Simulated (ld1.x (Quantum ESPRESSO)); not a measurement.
# Which change was made? (Po, TM)

ld1.x (Quantum ESPRESSO) 7.5 input, shortened:

```
&input
   title='Po', zed=84., rel=1, dft='PZ', iswitch=3,
   config='[Xe] 4f14 5d10 6s2 6p4'
 /
 &inputp
   pseudotype=2, tm=.true., lloc=0,
   nlcc=.false.
 /
3
6P  2  1   4.00   0.00  1.85  1.85  0.0
5D  3  2  10.00   0.00  1.45  1.45  0.0
6S  1  0   2.00   0.00  1.50  1.50  0.0
 &test
   configts(1)='5d10 6s2 6p4'
 /
```

Cutoffs, loose and tight: the cutoffs (Ry, on a coarse ladder) from which the occupation-weighted sum of valence levels, in a spherical-Bessel basis at the reference potential, stays within 10 and 1 mRy of its value at 400 Ry. They do not see the model core or the augmentation charge, which bear on the density cutoff. Test errors are all-electron minus pseudo excitation energies from the reference, over the configurations 5d10 6s2 6p3; 5d10 6s2 6p2; 5d10 6s2 6p1; 5d9 6s2 6p5; 5d10 6s1 6p5; 5d10 6s2 6p4.3; 5d10 6s2 6p0 (two spin-polarised tests are not counted in the largest error); variants that change the core or the reference have their own tests.

The base gives: outcome: generated; cutoff, loose: 70 Ry; cutoff, tight: 140 Ry; bound ghosts: none; largest test error (meV): -104.

Problem. After one change the result is: outcome: generated; cutoff, loose: 60 Ry; cutoff, tight: 100 Ry; bound ghosts: none; largest test error (meV): -148. Which change was it?
A. wave 6s (bound): rc 1.50 bohr becomes 6s (bound): rc 2.16 bohr
B. wave 6p (bound): rc 1.85 bohr becomes 6p (bound): rc 2.54 bohr
C. type ultrasoft; waves now 6s (bound): rcut 1.30, rcutus 1.50 bohr; 6s channel at 1.35 Ry: rcut 1.30, rcutus 1.50 bohr; 6p (bound): rcut 1.60, rcutus 1.85 bohr; 6p channel at -0.1 Ry: rcut 1.60, rcutus 1.85 bohr; 5d (bound): rcut 1.25, rcutus 1.45 bohr; 5d channel at -2.1 Ry: rcut 1.25, rcutus 1.45 bohr; local potential all-electron potential smoothed inside 1.15 bohr (lloc = -1); augmentation PSQ, inside the norm-conserving radii

Solution. A. The others give: type ultrasoft; waves now 6s (bound): rcut 1.30, rcutus 1.50 bohr; 6s channel at 1.35 Ry: rcut 1.30, rcutus 1.50 bohr; 6p (bound): rcut 1.60, rcutus 1.85 bohr; 6p channel at -0.1 Ry: rcut 1.60, rcutus 1.85 bohr; 5d (bound): rcut 1.25, rcutus 1.45 bohr; 5d channel at -2.1 Ry: rcut 1.25, rcutus 1.45 bohr; local potential all-electron potential smoothed inside 1.15 bohr (lloc = -1); augmentation PSQ, inside the norm-conserving radii → outcome: failed: chargeps: negative rho | wave 6p (bound): rc 1.85 bohr becomes 6p (bound): rc 2.54 bohr → outcome: generated; cutoff, loose: 70 Ry; cutoff, tight: 140 Ry; bound ghosts: none; largest test error (meV): -139.

Cost: 4 timed runs behind this (1 unconverged or failed) lasted 0.88 to 2.3 s of wall time each, on one thread (processor not recorded).
